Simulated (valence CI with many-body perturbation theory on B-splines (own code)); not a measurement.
# Fm87+: magnetic and hyperfine properties of the levels

Computed by configuration interaction combined with many-body perturbation theory (CI+MBPT): three valence electrons over a frozen Dirac-Fock core [Ne], radial functions for each j: 11 s, 11 p, 10 d, 8 f, 5 g, 2 h, with the one-electron correlation potential Σ1, the two-electron term Σ2, the three-electron term Σ3, Breit, model QED; selected CI, second order for the rest, scaled by the run's own slope (own B-spline code, finite nucleus).

No measured spectrum was set against this ion. As an estimate, large intervals hold to a few tenths of a per cent, small ones and those within an open d or f shell to about a per cent.

A/g_I is the dipole constant over the nuclear g factor μ/I (μ in nuclear magnetons, uniformly magnetised nucleus), B/Q the quadrupole constant per barn. Both hold the static response of the core; the bare values leave it out. Large factors of s and p1/2 electrons are usually good to 5 to 10 %; those of open d and f shells near neutrality can be off by tens of per cent, and small factors of p3/2, d and f electrons come from cancelling terms and can be off by a factor of two or in sign, in half-filled shells by more. B is blank for J = 1/2, where it vanishes, and for nearly pure S terms. Energies count from the lowest level.

Levels are named by their leading jj configuration (3d3/2^4 stands for four electrons in 3d with j = 3/2), which in mixed levels can hold well under half, so a name can repeat and another be missing. Letters in brackets count levels of one name in rising energy.

| Level | E (eV) | g | A/g_I (MHz) | A/g_I bare | B/Q (MHz/b) | B/Q bare |
| --- | --- | --- | --- | --- | --- | --- |
| (3s^2 3p1/2) J=1/2 | 0.0 | 0.626 | 1.15e+07 | 1.14e+07 |  |  |
| (3s 3p1/2^2) J=1/2 | 281.1 | 2.005 | 3.04e+07 | 2.99e+07 |  |  |
| (3s^2 3p3/2) J=3/2 | 1623.2 | 1.307 | 648000 | 642000 | 1400000 | 1390000 |
| (3s 3p1/2 3p3/2) J=3/2 [a] | 1855.6 | 1.579 | 5670000 | 5580000 | 1150000 | 1140000 |
| (3s 3p1/2 3p3/2) J=5/2 | 1883.7 | 1.308 | 8740000 | 8600000 | 1290000 | 1280000 |
| (3s 3p1/2 3p3/2) J=3/2 [b] | 1905.4 | 0.961 | 1400000 | 1390000 | 471000 | 469000 |
| (3s 3p1/2 3p3/2) J=1/2 | 1928.4 | 1.294 | -1.29e+07 | -1.27e+07 |  |  |
| (3s^2 3d3/2) J=3/2 | 1977.2 | 0.842 | -38500 | -21100 | 416000 | 417000 |
| (3s 3p1/2 3d3/2) J=3/2 [a] | 2161.5 | 0.602 | -2100000 | -2050000 | 340000 | 343000 |
| (3s 3p1/2 3d3/2) J=5/2 | 2191.9 | 0.990 | 8580000 | 8450000 | 197000 | 203000 |
| (3p1/2^2 3p3/2) J=3/2 | 2192.7 | 1.150 | 2460000 | 2430000 | 932000 | 924000 |
| (3s 3p1/2 3d3/2) J=1/2 | 2234.9 | 0.413 | -1.34e+07 | -1.32e+07 |  |  |
| (3s 3p1/2 3d3/2) J=3/2 [b] | 2255.6 | 1.252 | 6280000 | 6180000 | 460000 | 458000 |
| (3s^2 3d5/2) J=5/2 | 2281.7 | 1.176 | 177000 | 183000 | 273000 | 275000 |
| (3p1/2^2 3d3/2) J=3/2 | 2499.7 | 0.769 | 354000 | 358000 | 254000 | 260000 |
| (3s 3p1/2 3d5/2) J=5/2 [a] | 2519.6 | 1.338 | 2710000 | 2670000 | 255000 | 258000 |
| (3s 3p1/2 3d5/2) J=7/2 | 2543.2 | 1.214 | 6090000 | 5990000 | 165000 | 169000 |
| (3s 3p1/2 3d5/2) J=5/2 [b] | 2558.3 | 1.021 | -56000 | -40100 | 240000 | 242000 |
| (3s 3p1/2 3d5/2) J=3/2 | 2562.4 | 1.113 | -8060000 | -7910000 | 145000 | 147000 |
| (3p1/2^2 3d5/2) J=5/2 | 2852.8 | 1.177 | 114000 | 130000 | 229000 | 232000 |
| (3s 3p3/2^2) J=5/2 | 3494.8 | 1.431 | 6610000 | 6510000 | 122000 | 121000 |
| (3s 3p3/2^2) J=1/2 | 3551.0 | 1.943 | 3.05e+07 | 3.00e+07 |  |  |
| (3s 3p3/2^2) J=3/2 | 3561.6 | 1.176 | -5330000 | -5230000 | -101000 | -100000 |
| (3s 3p3/2 3d3/2) J=5/2 [a] | 3784.9 | 1.191 | 4820000 | 4750000 | 95600 | 94700 |
| (3p1/2 3p3/2^2) J=3/2 | 3800.8 | 1.410 | 1860000 | 1840000 | -95400 | -95900 |
| (3s 3p3/2 3d3/2) J=1/2 [a] | 3816.4 | 2.092 | 1.96e+07 | 1.93e+07 |  |  |
| (3s 3p3/2 3d3/2) J=3/2 [a] | 3819.4 | 1.232 | -204000 | -188000 | 85400 | 81600 |
| (3s 3p3/2 3d3/2) J=7/2 | 3827.0 | 1.185 | 4760000 | 4690000 | 1630000 | 1620000 |
| (3p1/2 3p3/2^2) J=1/2 | 3828.9 | 0.661 | 3950000 | 3900000 |  |  |
| (3s 3p3/2 3d3/2) J=5/2 [b] | 3834.2 | 1.119 | 844000 | 844000 | 815000 | 807000 |
| (3s 3p3/2 3d3/2) J=3/2 [b] | 3874.3 | 1.008 | 1700000 | 1690000 | -675000 | -667000 |
| (3s 3p3/2 3d3/2) J=5/2 [c] | 3890.0 | 0.997 | -234000 | -216000 | 572000 | 573000 |
| (3s 3p3/2 3d3/2) J=1/2 [b] | 3903.1 | 0.614 | 8710000 | 8580000 |  |  |
| (3p1/2 3p3/2 3d3/2) J=5/2 [a] | 4078.5 | 0.944 | 3010000 | 2970000 | -94400 | -91600 |
| (3p1/2 3p3/2 3d3/2) J=3/2 [a] | 4092.6 | 0.863 | 1670000 | 1660000 | -769000 | -761000 |
| (3p1/2 3p3/2 3d3/2) J=1/2 [a] | 4097.7 | 0.165 | 5820000 | 5730000 |  |  |
| (3p1/2 3p3/2 3d3/2) J=7/2 | 4105.3 | 0.989 | 2040000 | 2010000 | 1610000 | 1600000 |
| (3s 3p3/2 3d5/2) J=9/2 | 4112.8 | 1.307 | 3670000 | 3620000 | 1680000 | 1670000 |
| (3s 3d3/2^2) J=3/2 | 4131.6 | 0.833 | -3270000 | -3200000 | 76800 | 74700 |
| (3p1/2 3p3/2 3d3/2) J=5/2 [b] | 4136.6 | 1.081 | 841000 | 839000 | 1010000 | 1010000 |

Time and hardware: a run of the calculation behind this took 68 s (wall time) on one thread of Arm Neoverse V1. The host was shared, so the time is rough.
